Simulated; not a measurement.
Reaction (silylene formation by 1,1-elimination): `CN(C)[SiH](N)F` → H–F + `CN(C)[Si]N`

Gas-phase electronic energies from the program, PBE0-D4/def2-TZVP geometries. CBS: MP2 limit from def2 TZ/QZ plus the TZ coupled-cluster correction, frozen cores. This one scheme is used for every species. Functionals use def2-TZVPP. One conformer a species, not always the lowest.

CCSD(T)/CBS gives +282.8 kJ/mol.

Task: Another level gave +295.0 kJ/mol. Which?
A. r2SCAN/def2-TZVPP
B. PBE0/def2-TZVPP
C. SCS-MP2/def2-TZVPP
D. PBE-D4/def2-TZVPP

Result: A. r2SCAN 295.0, PBE-D4 263.4, SCS-MP2/def2-TZVPP 287.3, PBE0 279.2 kJ/mol.

Largest T1 diagnostic among the species: 0.013.

From PBE to PBE0 (25 % exact exchange), in def2-TZVPP and without D4, ΔE moves by +19.5 kJ/mol. The D4 term adds +5.5 kJ/mol with B3LYP and +3.2 kJ/mol with PBE0; it sums over pairs of atoms, weighted by their polarisabilities, and B3LYP, whose exchange is more repulsive, gets the larger term.

B3LYP here is the variant with VWN-RPA as its local correlation; programs differ in this.

CCSD(T)/CBS has its own doubt, a few kJ/mol and more with outer-core shells, so smaller differences from it don't rank the levels.

Wall times of runs on species here: PBE0-D4/def2-TZVP vibrational analysis (2 runs), 1.2 s to 3.4 min each. They ran on 2 to 4 threads of Arm Neoverse V1 (where recorded). Some shared hosts; development build.
